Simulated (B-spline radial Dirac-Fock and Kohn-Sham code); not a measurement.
# The Rn atom: differential elastic cross section for electrons at 10 keV

These are calculated numbers from a radial B-spline solver; the model is relativistic (Dirac) partial waves in the static field of the Dirac-Fock atom with Furness-McCarthy exchange, without polarisation or absorption potentials.

```
θ (°)  dσ/dΩ (a₀²/sr)  Sherman function
    0             372             0.000
    1             302             0.000
    2             178             0.000
    3            90.8             0.000
    5            26.0             0.000
    7            10.0             0.000
   10            3.48             0.000
   15            1.07             0.004
   20           0.456             0.008
   25           0.240             0.007
   30           0.147            -0.002
   40          0.0682            -0.036
   50          0.0386            -0.043
   60          0.0244             0.016
   70          0.0162             0.117
   80          0.0109             0.200
   90         0.00768             0.189
  100         0.00608             0.031
  110         0.00591            -0.188
  120         0.00694            -0.305
  130         0.00881            -0.302
  140          0.0111            -0.245
  150          0.0135            -0.178
  160          0.0154            -0.114
  170          0.0167            -0.055
  180          0.0172             0.000
```

The total elastic cross section is 3.66 a₀², the first transport cross section 0.181 a₀² and the second, weighted with (3/2) sin²θ, 0.275 a₀². The mean deflection is ⟨1 − cos θ⟩ = 0.0494, and 1.5 % of the collisions scatter beyond 90°.

On this grid of angles the cross section has a minimum near 110°.

Phase shifts modulo π (rad) for κ = −1 to −5: 1.108, -0.677, 1.181, 0.229, -0.459.
